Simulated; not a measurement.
A set of 12 reactions (redistribution), with CCSD(T)/CBS values in kJ/mol:

```tsv
reaction	ΔE
`[OH][Ti]([OH])([OH])[Cl]` + `N[SiH2]CBS` → `[NH2][Ti]([OH])([OH])[Cl]` + `O[SiH2]CBS`	10.6
`CB(Cl)N([SiH3])[SiH3]` + `BNC` → `CNB(C)Cl` + `BN([SiH3])[SiH3]`	3.3
`[NH2][Sc]([NH2])[F]` + `[O]=[Nb]([OH])([OH])[F]` → `[NH2][Sc]([OH])[F]` + `[NH2][Nb](=[O])([OH])[F]`	-31.8
`C[Si@@H](O)[Si@H](O)Cl` + `O[SiH](Cl)Cl` → `C[SiH](O)O` + `O[SiH](Cl)[SiH](Cl)Cl`	-11.6
`CO[Si](C)(O)Cl` + `[CH3][Hf]([F])([F])[F]` → `CO[Si](C)(O)F` + `[CH3][Hf]([F])([F])[Cl]`	-31.9
`[NH2][SbH2]` + `[NH2][Ga]([NH2])[NH2]` → `[NH2][SbH][NH2]` + `[NH2][GaH][NH2]`	32.2
`NB([SiH3])CF` + `ClC[SiH2]Cl` → `NB(Cl)CF` + `[SiH3]C[SiH2]Cl`	-165.3
`C[Se]B(C)F` + `[SiH3]P` → `C[Se]P` + `CB(F)[SiH3]`	97.8
`FBC[SiH3]` + `[BH2][GeH2][OH]` → `[OH][GeH2][SiH3]` + `BCBF`	-29.3
`[SeH][SiH]1BO1` + `C=C(O)B[SiH3]` → `O[SiH]1BO1` + `C=C([SeH])B[SiH3]`	-50.2
`[BH2][GeH2][CH3]` + `BN[SiH2][SiH3]` → `[BH2][GeH2][SiH2][SiH3]` + `BNC`	58.0
`N[SiH2][O][GeH3]` + `[CH3][Hf]([CH3])([F])[F]` → `F[SiH2][O][GeH3]` + `[CH3][Hf]([CH3])([NH2])[F]`	26.2
```

Gas-phase electronic energies from the program, PBE0-D4/def2-TZVP geometries. CCSD(T)/CBS is the MP2 limit (def2-TZVPP, def2-QZVPP) plus CCSD(T) − MP2 in def2-TZVPP, frozen cores. This one scheme is used for every species. DFT in def2-TZVPP. B3LYP here is the variant with VWN-RPA as its local correlation; programs differ in this. def2 core potentials past Kr. For Ga, Ge, Hf, Nb, Sb, Sc, Se, Ti outer-core shells are correlated without core-valence functions, which leaves a few kJ/mol of doubt a bond. Scalar relativity is left out up to krypton. One conformer a species, not always the lowest.

Problem. Give the mean, mean absolute and largest difference (level minus CCSD(T)/CBS, kJ/mol) for: PBE-D4, r2SCAN-D4, ωB97X-V, ωB97M-V, PBE, r2SCAN, PBE0, B3LYP, HF/def2-TZVPP, CCSD(T)/def2-TZVPP, HF/def2-QZVPP, MP2/def2-QZVPP, MP2/CBS(def2), CCSD/CBS(def2). (Best estimate.)

Solution. The calculation gave: 
| level | mean | mean absolute | largest |
| --- | --- | --- | --- |
| PBE-D4 | 3.0 | 10.8 | 22.9 |
| r2SCAN-D4 | 2.0 | 5.6 | 14.5 |
| ωB97X-V | 2.5 | 4.2 | 9.1 |
| ωB97M-V | 1.8 | 3.6 | 7.7 |
| PBE | 2.8 | 10.7 | 25.6 |
| r2SCAN | 1.9 | 5.4 | 15.1 |
| PBE0 | 1.9 | 6.7 | 20.6 |
| B3LYP | 0.6 | 5.3 | 12.0 |
| HF/def2-TZVPP | -1.0 | 7.1 | 16.6 |
| CCSD(T)/def2-TZVPP | 0.7 | 1.3 | 4.4 |
| HF/def2-QZVPP | -1.5 | 7.3 | 17.6 |
| MP2/def2-QZVPP | -0.6 | 3.4 | -11.5 |
| MP2/CBS(def2) | -0.7 | 3.4 | -11.0 |
| CCSD/CBS(def2) | -0.3 | 1.4 | 2.9 |

The largest T1 diagnostic in the set is 0.024, for `[NH2][Ti]([OH])([OH])[Cl]` (customary mark 0.02).

CCSD(T)/CBS is a level of theory with its own doubt, and the functionals carry their triple-zeta basis error, so these figures describe this set and don't rank the functionals.

Wall-clock times of runs on species here (6 to 15 atoms): PBE-D4/def2-TZVPP single point (47 runs), 0.9 to 11 s each on 2 to 4 threads, plus one NVIDIA H100 GPU for 5 of the runs; wB97X-V/def2-TZVPP single point (47 runs), 2.5 to 33 s each on 2 to 4 threads, plus one NVIDIA H100 GPU for 5 of the runs; MP2/def2-QZVPP single point (43 runs), 2.3 to 61 s each on 2 to 4 threads, plus one NVIDIA H100 GPU for 8 of the runs; PBE0-D4/def2-TZVP vibrational analysis (36 runs), 28 s to 5.4 min each on 2 to 4 threads, plus one NVIDIA H100 GPU for 4 of the runs. They ran on various AMD EPYC, Arm Neoverse and Intel Xeon processors (where recorded). Some hosts and some GPUs were shared, so the times are rough. The program was a development build.
